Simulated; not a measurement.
Values are calculated unless marked as measured or tabulated.
Problem. The bohrium ion Bh2+, configuration [Rn] 5f14 6d3.25 7s1.75 (fractional occupations, a model configuration). Level of theory: Dirac Kohn-Sham, PBEsol, spin-unpolarised, spherical densities, finite nucleus; open shells are shared between the two j in proportion to 2j + 1; Fermi nuclear charge, rms radius 5.97 fm (estimated from 0.836 A^(1/3) + 0.57 fm) (a radial shooting solver on a logarithmic mesh with Libxc functionals). Some entries of the table are withheld. Estimate them.

| orbital | occ. | eigenvalue (hartree) | <r> (bohr) | <1/r> (bohr^-1) |
|---|---|---|---|---|
| 1s1/2 | 2 | (1) | 0.01070 | 166.1 |
| 2s1/2 | 2 | -1236.380 | 0.04395 | 43.77 |
| 2p1/2 | 2 | -1201.938 | 0.03455 | 44.10 |
| 2p3/2 | 4 | -893.7559 | 0.04706 | 27.21 |
| 3s1/2 | 2 | (2) | 0.1157 | 15.53 |
| 3p1/2 | 2 | -310.6434 | 0.1074 | 15.52 |
| 3p3/2 | 4 | -236.9235 | 0.1297 | 11.02 |
| 3d3/2 | 4 | -210.8809 | 0.1108 | 10.92 |
| 3d5/2 | 6 | -197.5689 | 0.1171 | 10.19 |
| 4s1/2 | 2 | -91.27838 | 0.2488 | 6.636 |
| 4p1/2 | 2 | (3) | 0.2446 | (4) |
| 4p3/2 | 4 | (5) | 0.2860 | (6) |
| 4d3/2 | 4 | -50.22010 | 0.2781 | 4.845 |
| 4d5/2 | 6 | -46.73462 | 0.2894 | 4.584 |
| 4f5/2 | 6 | -30.30546 | 0.2696 | 4.362 |
| 4f7/2 | 8 | -29.30061 | 0.2749 | 4.265 |
| 5s1/2 | 2 | -22.92426 | 0.4972 | 3.050 |
| 5p1/2 | 2 | -19.46648 | 0.5078 | 2.943 |
| 5p3/2 | 4 | -13.78979 | 0.5920 | 2.346 |
| 5d3/2 | 4 | -8.74236 | 0.6345 | 2.135 |
| 5d5/2 | 6 | -7.92033 | 0.6614 | 2.027 |
| 6s1/2 | 2 | -4.29991 | 1.054 | 1.308 |
| 6p1/2 | 2 | -3.15453 | (7) | 1.192 |
| 5f5/2 | 6 | -2.13829 | 0.8201 | 1.597 |
| 6p3/2 | 4 | -2.12333 | (8) | 0.9378 |
| 5f7/2 | 8 | -1.98775 | 0.8419 | 1.553 |
| 6d3/2 | 1.3 | -0.87732 | (9) | 0.6801 |
| 7s1/2 | 1.75 | -0.86256 | 2.549 | 0.5002 |
| 6d5/2 | 1.95 | -0.80118 | (10) | 0.6372 |

Solution. 
(1) 1s1/2 eigenvalue (hartree): -6218.560
(2) 3s1/2 eigenvalue (hartree): -327.2235
(3) 4p1/2 eigenvalue (hartree): -83.30953
(4) 4p1/2 <1/r> (bohr^-1): 6.548
(5) 4p3/2 eigenvalue (hartree): -62.69975
(6) 4p3/2 <1/r> (bohr^-1): 5.013
(7) 6p1/2 <r> (bohr): 1.143
(8) 6p3/2 <r> (bohr): 1.388
(9) 6d3/2 <r> (bohr): 1.880
(10) 6d5/2 <r> (bohr): 1.995

Timing: the calculation behind this took 0.21 s (wall time) on one thread (processor not recorded).
